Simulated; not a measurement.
Reactions of C2H8BFSi, SMILES `BC(C)(F)[SiH3]`.

Calculated with an electronic-structure code (gas phase, PBE0-D4/def2-TZVP geometries, no zero-point term in ΔE). CCSD(T)/CBS is the MP2 limit (def2-TZVPP, def2-QZVPP) plus CCSD(T) − MP2 in def2-TZVPP, frozen cores. This one scheme is used for every species. Functionals use def2-TZVPP. B3LYP here is the variant with VWN-RPA as its local correlation; programs differ in this. For Ge, Se outer-core shells are correlated without core-valence functions, which leaves a few kJ/mol of doubt a bond. Scalar relativity is left out up to krypton. One conformer a species, not always the lowest.

```
                                                                   reaction  B3LYP-D4 (kJ/mol)  PBE-D4 (kJ/mol)  PBE0-D4 (kJ/mol)  CCSD/CBS(def2) (kJ/mol)  CCSD(T)/CBS(def2) (kJ/mol)
       `BC(C)(F)[SiH3]` + `[OH][AlH][SH]` → `C[S][AlH][OH]` + `BC(F)[SiH3]`                 20               23                23                       22                          23
              `BC(C)(F)[SiH3]` + disilane → `B[SiH2][SiH3]` + `CC(F)[SiH3]`                 24               29                25                       19                          23
`BC(C)(F)[SiH3]` + `[CH3][GeH2][SeH]` → `B[CH2][GeH2][SeH]` + `CC(F)[SiH3]`                -10                0                -5                      -16                         -12
                          `BC(C)(F)[SiH3]` + CH₃NH₂ → `CN[SiH3]` + `BC(C)F`                -54              -33               -43                      -60                         -53
                           `BC(C)(F)[SiH3]` + CH₃SH → `CS[SiH3]` + `BC(C)F`                -63              -52               -60                      -69                         -65
                              `BC(C)(F)[SiH3]` + H–F → `F[SiH3]` + `BC(C)F`               -138             -110              -121                     -144                        -135
                    `BC(C)(F)[SiH3]` + `CC(N)F` → `BNC(C)F` + `CC(F)[SiH3]`               -133             -118              -124                     -135                        -131
                   `BC(C)(F)[SiH3]` + `NC[SeH]` → `C[Se]CN` + `BC(F)[SiH3]`                -14              -10                -9                      -10                          -9
             `BC(C)(F)[SiH3]` + `[AlH2][SH]` → `[AlH2][S][SiH3]` + `BC(C)F`                -67              -55               -65                      -75                         -70
                          `BC(C)(F)[SiH3]` + `OCF` → `FCO[SiH3]` + `BC(C)F`                -90              -63               -74                      -97                         -90
```

Largest T1 diagnostic: 0.014, for `B[SiH2][SiH3]`.

Wall times of runs on species here (2 to 13 atoms): PBE-D4/def2-TZVPP single point (24 runs), 0.2 to 4.6 s each; PBE0-D4/def2-TZVPP single point (24 runs), 0.15 to 5.5 s each; CCSD(T)/def2-QZVPP single point (4 runs), 0.75 to 59 s each; PBE0-D4/def2-TZVP relaxation (24 runs), 0.76 to 69 s each; CCSD(T)/def2-TZVPP single point (24 runs), 0.25 s to 7.9 min each; PBE0-D4/def2-TZVP vibrational analysis (23 runs), 1.2 s to 3.4 min each. They ran on 2 to 4 threads of various AMD EPYC, Arm Neoverse and Intel Xeon processors (where recorded). Some hosts were shared, so the times are rough. The program was a development build.
